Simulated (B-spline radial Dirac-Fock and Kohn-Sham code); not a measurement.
**Relativistic shifts of the levels of Cf¹⁰⁺**

System: californium as Cf¹⁰⁺, 1s2 2s2 2p6 3s2 3p6 3d10 4s2 4p6 4d10 4f14 5s2 5p6 5d10 5f6 6s2 6p2.

Both columns are ΔSCF binding energies of the configuration average from a B-spline atomic structure program: non-relativistic Hartree-Fock with a point nucleus, and Dirac-Fock with a finite nucleus and the Coulomb interaction alone, averaged over the two j levels with weights 2j+1.

| shell | Hartree-Fock (eV) | Dirac-Fock (eV) | shift (eV) | shift (%) |
| --- | --- | --- | --- | --- |
| 1s | 115355.9 | 136031.8 | +20675.86 | +17.92 |
| 2s | 20549.1 | 26326.9 | +5777.73 | +28.12 |
| 2p | 19902.3 | 21907.1 | +2004.77 | +10.07 |
| 3s | 5469.1 | 6972.1 | +1503.03 | +27.48 |
| 3p | 5149.2 | 5729.4 | +580.21 | +11.27 |
| 3d | 4557.9 | 4527.4 | -30.54 | -0.67 |
| 4s | 1581.0 | 2001.9 | +420.82 | +26.62 |
| 4p | 1428.7 | 1585.5 | +156.79 | +10.97 |
| 4d | 1146.2 | 1134.7 | -11.53 | -1.01 |
| 4f | 751.0 | 702.1 | -48.92 | -6.51 |
| 5s | 483.9 | 593.5 | +109.56 | +22.64 |
| 5p | 419.6 | 456.1 | +36.54 | +8.71 |
| 5d | 304.5 | 298.6 | -5.89 | -1.94 |
| 5f | 171.0 | 160.8 | -10.22 | -5.97 |
| 6s | 177.1 | 205.1 | +28.01 | +15.82 |
| 6p | 157.1 | 165.7 | +8.64 | +5.50 |

Relativity binds 1s, 2s, 2p, 3s, 3p, 4s, 4p, 5s, 5p, 6s, 6p more strongly, among those listed most of all 2s in relative terms, and 3d, 4d, 4f, 5d, 5f more weakly, because the contracted s and p shells screen the nucleus better.

Values without a named source are computed, but for edge energies of neutral atoms, which are taken from tables.
